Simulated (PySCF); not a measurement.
Pt(Cp)(Me)2 (C7H11Pt), SMILES [Pt+2]([CH3])[CH3].[cH-]1cccc1 (of its parts, which are bonded in the computed structure), charge +1, multiplicity 1.

The structure is a stationary point at r2SCAN-D4/def2-SVP. The spin state was assumed, not searched. The isomer is the one that the SMILES or the coordinates give; other isomers of the formula were not compared. The def2 effective core potentials stand for the cores of Pt; spin–orbit coupling is left out.

All values below come from PySCF 2.14.0 with r2SCAN-D4/def2-SVP.

Frequencies are harmonic and unscaled.

Computed vibrational spectrum:
```tsv
mode	ν (cm⁻¹)	IR (km/mol)	moving atoms (share of kinetic energy)
1	61	0.3	C 72 %, H 28 %
2	68	0.3	H 97 %
3	114	3.8	C 57 %, H 29 %, Pt 14 %
4	133	2.1	C 63 %, H 27 %, Pt 10 %
5	166	0.6	H 87 %, C 10 %
6	193	2.9	C 63 %, Pt 21 %, H 16 %
7	235	1.1	C 73 %, H 16 %, Pt 12 %
8	260	1.1	C 67 %, H 31 %
9	393	7.0	C 73 %, H 15 %, Pt 12 %
10	532	4.9	C 72 %, H 26 %
11	538	0.1	C 75 %, H 22 %
12	571	9.1	C 78 %, H 19 %
13	581	2.0	C 76 %, H 21 %
14	749	9.6	H 66 %, C 33 %
15	760	14.0	H 76 %, C 23 %
16	808	115.6	H 83 %, C 17 %
17	815	8.4	H 79 %, C 21 %
18	821	0.1	C 77 %, H 23 %
19	826	7.9	C 78 %, H 22 %
20	853	6.7	H 86 %, C 14 %
21	859	0.3	H 85 %, C 14 %
22	945	0.3	H 79 %, C 21 %
23	956	0.1	H 74 %, C 26 %
24	961	3.9	H 57 %, C 43 %
25	976	6.4	H 80 %, C 20 %
26	1005	9.8	H 67 %, C 33 %
27	1044	2.6	H 53 %, C 47 %
28	1081	2.5	H 86 %, C 14 %
29	1125	0.4	C 53 %, H 47 %
30	1214	14.2	H 84 %, C 16 %
31	1245	27.9	H 85 %, C 15 %
32	1269	0.0	H 77 %, C 23 %
33	1336	0.1	C 69 %, H 31 %
34	1368	2.8	H 92 %
35	1379	4.7	H 66 %, C 34 %
36	1385	45.8	H 71 %, C 29 %
37	1420	0.4	H 94 %
38	1437	9.7	H 94 %
39	1474	8.4	C 89 %, H 11 %
40	1542	21.6	C 82 %, H 18 %
41	2989	7.0	H 97 %
42	2999	11.6	H 97 %
43	3137	8.0	H 92 %, C 8 %
44	3142	10.2	H 92 %, C 8 %
45	3199	0.0	H 90 %, C 10 %
46	3205	2.0	H 90 %, C 10 %
47	3225	7.0	H 91 %, C 9 %
48	3235	0.6	H 92 %, C 8 %
49	3242	22.3	H 91 %, C 9 %
50	3256	30.8	H 91 %, C 9 %
51	3260	1.5	H 90 %, C 10 %
```
